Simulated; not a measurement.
Reactions of CH₅NOSi₂ (`C1=N[SiH2]O[SiH2]1`).

Gas-phase electronic energies from the program, PBE0-D4/def2-TZVP geometries. CCSD(T)/CBS adds triple-zeta CCSD(T) − MP2 to the extrapolated MP2 energy (def2 sets, frozen cores). This one scheme is used for every species, atoms too. Functionals use def2-TZVPP. Open shells (•) are unrestricted, without spin–orbit coupling. Spin–orbit coupling would lower the free atoms: a little for C, O, Si. Each species was taken in one conformer, which may not be the lowest.

```json
{"reaction": "`C1=N[SiH2]O[SiH2]1` → `[SiH3]OC1=N[SiH2]1`", "ωB97M-V (eV)": "2.81", "MP2/CBS(def2) (eV)": "2.90", "CCSD(T)/CBS(def2) (eV)": "2.90"}
{"reaction": "`C1=N[SiH2]O[SiH2]1` → C• + 5 H• + N• + O• + 2 Si•", "ωB97M-V (eV)": "39.61", "MP2/CBS(def2) (eV)": "40.28", "CCSD(T)/CBS(def2) (eV)": "39.52"}
{"reaction": "`C1=N[SiH2]O[SiH2]1` → `O=C[SiH]1N[SiH2]1`", "ωB97M-V (eV)": "2.89", "MP2/CBS(def2) (eV)": "3.03", "CCSD(T)/CBS(def2) (eV)": "2.96"}
{"reaction": "`C1=N[SiH2]O[SiH2]1` → `O[SiH]1C=N[SiH2]1`", "ωB97M-V (eV)": "1.91", "MP2/CBS(def2) (eV)": "1.95", "CCSD(T)/CBS(def2) (eV)": "1.90"}
```

Largest T1 diagnostic: 0.015, for `O=C[SiH]1N[SiH2]1`.

Wall-clock times of runs on species here (10 atoms): PBE0-D4/def2-TZVPP single point (4 runs), 1.6 to 4.2 s each; PBE0-D4/def2-TZVP vibrational analysis, 2.6 min. They ran on 4 threads of Arm Neoverse V1 or Intel Xeon 6975P-C (where recorded). Some hosts were shared with other jobs. The program was a development build.
